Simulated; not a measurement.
All-electron atom: neutral uranium in [Rn] 5f1 6d3 7s2 (not the ground configuration). All-electron calculation, scalar-relativistic Kohn-Sham, r2SCAN, spin-polarised, spherical densities, finite nucleus; open shells are filled with parallel spins first (spin-orbit coupling, left out, can overturn this in heavy ions); meta-GGA in the generalised Kohn-Sham scheme; Fermi nuclear charge, rms radius 5.8571 fm. Program: a radial shooting solver on a logarithmic mesh with Libxc functionals.

Unscreened Slater integrals over Kohn-Sham orbitals (hartree). They are taken over the spin-up orbitals.

F0(6d,6d): 0.33028
F2(6d,6d): 0.17266
F4(6d,6d): 0.11437
F0(6d,7s): 0.27450
G2(6d,7s): 0.098724
F0(6d,5f): 0.40802
F2(6d,5f): 0.13951
F4(6d,5f): 0.075666
G1(6d,5f): 0.083648
G3(6d,5f): 0.062553
G5(6d,5f): 0.047131
F0(6d,6p): 0.38915
F2(6d,6p): 0.18151
G1(6d,6p): 0.19507
G3(6d,6p): 0.12227
F0(7s,7s): 0.24566
F0(7s,5f): 0.31017
G3(7s,5f): 0.020627
F0(7s,6p): 0.30065
G1(7s,6p): 0.029809
F0(5f,5f): 0.67801
F2(5f,5f): 0.33617
F4(5f,5f): 0.21868
F6(5f,5f): 0.16018
F0(5f,6p): 0.56402
F2(5f,6p): 0.25849
G2(5f,6p): 0.17940
G4(5f,6p): 0.13152
F0(6p,6p): 0.50870
F2(6p,6p): 0.27795

Derived for the open shells (J is the average intra-shell exchange parameter used in DFT+U). 5f: F4/F2 = 0.651, F6/F2 = 0.476, J = (286 F2 + 195 F4 + 250 F6)/6435 = 0.02779 hartree. 6d: Racah B = F2/49 - 5 F4/441 = 0.002227 hartree, C = 35 F4/441 = 0.009077 hartree, C/B = 4.08, F4/F2 = 0.662, J = (F2 + F4)/14 = 0.02050 hartree.

The calculation behind this took 0.26 s (wall time) on one thread (processor not recorded).
